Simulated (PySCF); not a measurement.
PySCF job for C₃F₈, SMILES FC(F)(F)C(F)(F)C(F)(F)F, PBE/def2-SVP. Geometry: PBE-D3(BJ)/def2-SVP.

```python
import numpy as np
from pyscf import gto, scf, dft, lo
from pyscf.data import radii
from pyscf.prop.polarizability import rks as pol

mol = gto.M(
    atom='''
    F     1.38630218    1.10067148    1.00024380
    C     1.31691457   -0.00000485    0.23533165
    F     1.37094847   -1.08491327    1.02414034
    F     2.36455679   -0.01643900   -0.60128164
    C     0.00000000    0.00000001   -0.59754078
    F    -0.00033681   -1.10482579   -1.38081000
    F     0.00033682    1.10482579   -1.38080999
    C    -1.31691458    0.00000485    0.23533165
    F    -1.37094848    1.08491326    1.02414034
    F    -2.36455679    0.01643900   -0.60128164
    F    -1.38630218   -1.10067148    1.00024378
    ''',
    basis='def2-SVP',
    charge=0,
    spin=0,
    symmetry=True,
    max_memory=1600,
    verbose=4,
)
mf = dft.RKS(mol, xc='pbe').density_fit(auxbasis='def2-universal-jkfit')
mf.grids.level = 3
mf.conv_tol = 1e-10
mf.max_cycle = 100
mf.kernel()
mf.analyze()

# [left out here: the lines that compute and print the populations, bond orders and multipoles]
```

Log of the run:

```
[...]
MO #58 (A #30), energy= 0.368152859667324 occ= 0
MO #59 (B #29), energy= 0.401686447926083 occ= 0
MO #60 (A #31), energy= 0.410141992073461 occ= 0
MO #61 (A #32), energy= 0.4547384015907 occ= 0
MO #62 (B #30), energy= 0.46590493117573 occ= 0
MO #63 (A #33), energy= 0.509109824697942 occ= 0
MO #64 (B #31), energy= 0.531886796590122 occ= 0
MO #65 (B #32), energy= 0.537204937074702 occ= 0
MO #66 (A #34), energy= 0.565727979782153 occ= 0
MO #67 (B #33), energy= 0.685279525316832 occ= 0
MO #68 (B #34), energy= 0.91913843219195 occ= 0
MO #69 (A #35), energy= 0.977538889105196 occ= 0
MO #70 (A #36), energy= 0.9824520045972 occ= 0
MO #71 (B #35), energy= 0.995677331721693 occ= 0
MO #72 (A #37), energy= 1.00208208783226 occ= 0
MO #73 (B #36), energy= 1.00521904314578 occ= 0
MO #74 (A #38), energy= 1.02487656686505 occ= 0
MO #75 (A #39), energy= 1.03634508829591 occ= 0
MO #76 (B #37), energy= 1.06213864186071 occ= 0
MO #77 (A #40), energy= 1.08091236182013 occ= 0
MO #78 (B #38), energy= 1.14371688050711 occ= 0
MO #79 (A #41), energy= 1.1843416228218 occ= 0
MO #80 (B #39), energy= 1.2030666755662 occ= 0
MO #81 (A #42), energy= 1.21895150499841 occ= 0
MO #82 (B #40), energy= 1.23290787635797 occ= 0
MO #83 (B #41), energy= 1.2629182948956 occ= 0
MO #84 (A #43), energy= 1.28813161086124 occ= 0
MO #85 (A #44), energy= 1.29128454637113 occ= 0
MO #86 (B #42), energy= 1.3020545759498 occ= 0
MO #87 (B #43), energy= 1.31793077840565 occ= 0
MO #88 (A #45), energy= 1.32187018839327 occ= 0
MO #89 (B #44), energy= 1.32290737908395 occ= 0
MO #90 (A #46), energy= 1.37874521508024 occ= 0
MO #91 (B #45), energy= 1.39342297253312 occ= 0
MO #92 (A #47), energy= 1.44091478749121 occ= 0
MO #93 (A #48), energy= 1.45450545392005 occ= 0
MO #94 (B #46), energy= 1.50306315083297 occ= 0
MO #95 (B #47), energy= 1.52504232371007 occ= 0
MO #96 (A #49), energy= 1.60537222129492 occ= 0
MO #97 (B #48), energy= 1.63746008596189 occ= 0
MO #98 (A #50), energy= 1.64791573389068 occ= 0
MO #99 (A #51), energy= 1.68916498829077 occ= 0
MO #100 (B #49), energy= 1.71285491353991 occ= 0
MO #101 (A #52), energy= 1.74295943058142 occ= 0
MO #102 (A #53), energy= 1.79085880542923 occ= 0
MO #103 (A #54), energy= 1.80268789422221 occ= 0
MO #104 (B #50), energy= 1.80897219485689 occ= 0
MO #105 (B #51), energy= 1.84800241917353 occ= 0
MO #106 (B #52), energy= 1.91501806524748 occ= 0
MO #107 (B #53), energy= 1.93454694057731 occ= 0
MO #108 (A #55), energy= 1.98218355976145 occ= 0
MO #109 (B #54), energy= 1.99328978726386 occ= 0
MO #110 (A #56), energy= 2.00169099993842 occ= 0
MO #111 (A #57), energy= 2.04636436151339 occ= 0
MO #112 (B #55), energy= 2.09953163305369 occ= 0
MO #113 (A #58), energy= 2.25049642176108 occ= 0
MO #114 (B #56), energy= 2.31512255981775 occ= 0
MO #115 (B #57), energy= 2.87285460614948 occ= 0
MO #116 (A #59), energy= 2.87458858888469 occ= 0
MO #117 (A #60), energy= 2.90480985988232 occ= 0
MO #118 (B #58), energy= 2.90923606800809 occ= 0
MO #119 (A #61), energy= 2.91264519772508 occ= 0
MO #120 (B #59), energy= 2.91439503951593 occ= 0
MO #121 (B #60), energy= 2.91665301329219 occ= 0
MO #122 (A #62), energy= 2.91870205929304 occ= 0
MO #123 (B #61), energy= 2.91895399478186 occ= 0
MO #124 (A #63), energy= 2.91978316614474 occ= 0
MO #125 (B #62), energy= 2.92506862176006 occ= 0
MO #126 (A #64), energy= 2.92620007814905 occ= 0
MO #127 (A #65), energy= 2.92739396901927 occ= 0
MO #128 (B #63), energy= 2.93183632926595 occ= 0
MO #129 (B #64), energy= 2.94094726993483 occ= 0
MO #130 (A #66), energy= 2.95579900821791 occ= 0
MO #131 (B #65), energy= 3.00386184131321 occ= 0
MO #132 (B #66), energy= 3.01595997332541 occ= 0
MO #133 (A #67), energy= 3.03701134171643 occ= 0
MO #134 (A #68), energy= 3.056321159482 occ= 0
MO #135 (A #69), energy= 3.06161676367155 occ= 0
MO #136 (B #67), energy= 3.06374858022885 occ= 0
MO #137 (B #68), energy= 3.0737477005479 occ= 0
MO #138 (A #70), energy= 3.18935887285402 occ= 0
MO #139 (B #69), energy= 3.22085156466002 occ= 0
MO #140 (A #71), energy= 3.26485304750303 occ= 0
MO #141 (B #70), energy= 3.30657059239668 occ= 0
MO #142 (A #72), energy= 3.33476129378633 occ= 0
MO #143 (B #71), energy= 3.40977911089749 occ= 0
MO #144 (B #72), energy= 3.44478079613888 occ= 0
MO #145 (A #73), energy= 3.45435583203524 occ= 0
MO #146 (A #74), energy= 3.45654739030028 occ= 0
MO #147 (A #75), energy= 3.53243216811416 occ= 0
MO #148 (B #73), energy= 3.55296719742651 occ= 0
MO #149 (A #76), energy= 3.60963139419581 occ= 0
MO #150 (B #74), energy= 3.69223958818657 occ= 0
MO #151 (B #75), energy= 3.71231462218627 occ= 0
MO #152 (A #77), energy= 3.73412099031035 occ= 0
MO #153 (A #78), energy= 3.73505343081975 occ= 0
MO #154 (B #76), energy= 3.7563840425926 occ= 0
 ** Mulliken pop on meta-lowdin orthogonal AOs  **
 ** Mulliken pop  **
pop of  0 F 1s            1.99994
pop of  0 F 2s            1.83171
pop of  0 F 3s            0.00501
pop of  0 F 2px           1.92520
pop of  0 F 2py           1.66126
pop of  0 F 2pz           1.79061
pop of  0 F 3px           0.00212
pop of  0 F 3py           0.00188
pop of  0 F 3pz           0.00186
pop of  0 F 3dxy          0.00075
pop of  0 F 3dyz          0.00217
pop of  0 F 3dz^2         0.00076
pop of  0 F 3dxz          0.00038
pop of  0 F 3dx2-y2       0.00127
pop of  1 C 1s            1.99983
pop of  1 C 2s            0.88319
pop of  1 C 3s            0.01746
pop of  1 C 2px           0.87567
pop of  1 C 2py           0.69472
pop of  1 C 2pz           0.75346
pop of  1 C 3px           0.01903
pop of  1 C 3py           0.02411
pop of  1 C 3pz           0.02343
pop of  1 C 3dxy          0.00441
pop of  1 C 3dyz          0.00640
pop of  1 C 3dz^2         0.00464
pop of  1 C 3dxz          0.00545
pop of  1 C 3dx2-y2       0.00606
pop of  2 F 1s            1.99994
pop of  2 F 2s            1.83186
pop of  2 F 3s            0.00500
pop of  2 F 2px           1.92592
pop of  2 F 2py           1.66871
pop of  2 F 2pz           1.78273
pop of  2 F 3px           0.00212
pop of  2 F 3py           0.00186
pop of  2 F 3pz           0.00185
pop of  2 F 3dxy          0.00073
pop of  2 F 3dyz          0.00220
pop of  2 F 3dz^2         0.00079
pop of  2 F 3dxz          0.00040
pop of  2 F 3dx2-y2       0.00121
pop of  3 F 1s            1.99994
pop of  3 F 2s            1.83089
pop of  3 F 3s            0.00507
pop of  3 F 2px           1.67881
pop of  3 F 2py           1.91689
pop of  3 F 2pz           1.77849
pop of  3 F 3px           0.00219
pop of  3 F 3py           0.00162
pop of  3 F 3pz           0.00225
pop of  3 F 3dxy          0.00072
pop of  3 F 3dyz          0.00044
pop of  3 F 3dz^2         0.00079
pop of  3 F 3dxz          0.00221
pop of  3 F 3dx2-y2       0.00118
pop of  4 C 1s            1.99982
pop of  4 C 2s            0.94471
pop of  4 C 3s            0.01143
pop of  4 C 2px           1.03972
pop of  4 C 2py           0.66096
pop of  4 C 2pz           0.82785
pop of  4 C 3px           0.01259
pop of  4 C 3py           0.01875
pop of  4 C 3pz           0.01605
pop of  4 C 3dxy          0.00354
pop of  4 C 3dyz          0.00511
pop of  4 C 3dz^2         0.00291
pop of  4 C 3dxz          0.00405
pop of  4 C 3dx2-y2       0.00425
pop of  5 F 1s            1.99994
pop of  5 F 2s            1.83601
pop of  5 F 3s            0.00470
pop of  5 F 2px           1.94478
pop of  5 F 2py           1.65832
pop of  5 F 2pz           1.77964
pop of  5 F 3px           0.00269
pop of  5 F 3py           0.00175
pop of  5 F 3pz           0.00183
pop of  5 F 3dxy          0.00066
pop of  5 F 3dyz          0.00197
pop of  5 F 3dz^2         0.00074
pop of  5 F 3dxz          0.00040
pop of  5 F 3dx2-y2       0.00110
pop of  6 F 1s            1.99994
pop of  6 F 2s            1.83601
pop of  6 F 3s            0.00470
pop of  6 F 2px           1.94478
pop of  6 F 2py           1.65832
pop of  6 F 2pz           1.77964
pop of  6 F 3px           0.00269
pop of  6 F 3py           0.00175
pop of  6 F 3pz           0.00183
pop of  6 F 3dxy          0.00066
pop of  6 F 3dyz          0.00197
pop of  6 F 3dz^2         0.00074
pop of  6 F 3dxz          0.00040
pop of  6 F 3dx2-y2       0.00110
pop of  7 C 1s            1.99983
pop of  7 C 2s            0.88319
pop of  7 C 3s            0.01746
pop of  7 C 2px           0.87567
pop of  7 C 2py           0.69472
pop of  7 C 2pz           0.75346
pop of  7 C 3px           0.01903
pop of  7 C 3py           0.02411
pop of  7 C 3pz           0.02343
pop of  7 C 3dxy          0.00441
pop of  7 C 3dyz          0.00640
pop of  7 C 3dz^2         0.00464
pop of  7 C 3dxz          0.00545
pop of  7 C 3dx2-y2       0.00606
pop of  8 F 1s            1.99994
pop of  8 F 2s            1.83186
pop of  8 F 3s            0.00500
pop of  8 F 2px           1.92592
pop of  8 F 2py           1.66871
pop of  8 F 2pz           1.78273
pop of  8 F 3px           0.00212
pop of  8 F 3py           0.00186
pop of  8 F 3pz           0.00185
pop of  8 F 3dxy          0.00073
pop of  8 F 3dyz          0.00220
pop of  8 F 3dz^2         0.00079
pop of  8 F 3dxz          0.00040
pop of  8 F 3dx2-y2       0.00121
pop of  9 F 1s            1.99994
pop of  9 F 2s            1.83089
pop of  9 F 3s            0.00507
pop of  9 F 2px           1.67881
pop of  9 F 2py           1.91689
pop of  9 F 2pz           1.77849
pop of  9 F 3px           0.00219
pop of  9 F 3py           0.00162
pop of  9 F 3pz           0.00225
pop of  9 F 3dxy          0.00072
pop of  9 F 3dyz          0.00044
pop of  9 F 3dz^2         0.00079
pop of  9 F 3dxz          0.00221
pop of  9 F 3dx2-y2       0.00118
pop of  10 F 1s           1.99994
pop of  10 F 2s           1.83171
pop of  10 F 3s           0.00501
pop of  10 F 2px          1.92520
pop of  10 F 2py          1.66126
pop of  10 F 2pz          1.79061
pop of  10 F 3px          0.00212
pop of  10 F 3py          0.00188
pop of  10 F 3pz          0.00186
pop of  10 F 3dxy         0.00075
pop of  10 F 3dyz         0.00217
pop of  10 F 3dz^2        0.00076
pop of  10 F 3dxz         0.00038
pop of  10 F 3dx2-y2      0.00127
 [note: PySCF takes these on meta-Lowdin orbitals]
 ** Mulliken atomic charges  **
charge of    0F =     -0.22492
charge of    1C =      0.68215
charge of    2F =     -0.22532
charge of    3F =     -0.22151
charge of    4C =      0.44826
charge of    5F =     -0.23454
charge of    6F =     -0.23454
charge of    7C =      0.68215
charge of    8F =     -0.22532
charge of    9F =     -0.22151
charge of   10F =     -0.22492
Dipole moment(X, Y, Z, Debye):  0.00000, -0.00000,  0.08560
Mulliken charges [-0.1212  0.4209 -0.1217 -0.1171  0.1675 -0.1446 -0.1446  0.4209 -0.1217
 -0.1171 -0.1212] spin [0. 0. 0. 0. 0. 0. 0. 0. 0. 0. 0.]
lowdin charges [-0.0254  0.0912 -0.0257 -0.0206  0.0248 -0.0319 -0.0319  0.0912 -0.0257
 -0.0206 -0.0254] spin [0. 0. 0. 0. 0. 0. 0. 0. 0. 0. 0.]
meta_lowdin charges [-0.2249  0.6821 -0.2253 -0.2215  0.4483 -0.2345 -0.2345  0.6821 -0.2253
 -0.2215 -0.2249] spin [0. 0. 0. 0. 0. 0. 0. 0. 0. 0. 0.]
IAO charges [-0.2406  0.7346 -0.2411 -0.2357  0.4516 -0.2431 -0.2431  0.7346 -0.2411
 -0.2357 -0.2406] spin [0. 0. 0. 0. 0. 0. 0. 0. 0. 0. 0.]
bond order F1-C2: Mayer 1.173, Wiberg (Lowdin) 1.347
bond order C2-F3: Mayer 1.172, Wiberg (Lowdin) 1.346
bond order C2-F4: Mayer 1.184, Wiberg (Lowdin) 1.351
bond order C2-C5: Mayer 0.861, Wiberg (Lowdin) 0.944
bond order C5-F6: Mayer 1.111, Wiberg (Lowdin) 1.298
bond order C5-F7: Mayer 1.111, Wiberg (Lowdin) 1.298
bond order C5-C8: Mayer 0.861, Wiberg (Lowdin) 0.944
bond order C8-F9: Mayer 1.172, Wiberg (Lowdin) 1.346
bond order C8-F10: Mayer 1.184, Wiberg (Lowdin) 1.351
bond order C8-F11: Mayer 1.173, Wiberg (Lowdin) 1.347
dipole / D [ 0.     -0.      0.0856] traceless quadrupole (Buckingham) / D A [[ 0.3806 -0.0004  0.    ]
 [-0.0004 -0.1554  0.    ]
 [ 0.      0.     -0.2252]]
ESP charges [-0.1145  0.3858 -0.115  -0.0997  0.0298 -0.0715 -0.0715  0.3858 -0.115
 -0.0997 -0.1145]
Isotropic polarizability 34.3447130408
Polarizability anisotropy 1.98128901049
```

Self-consistency was reached.

Cost: around 70 core-seconds (rough).
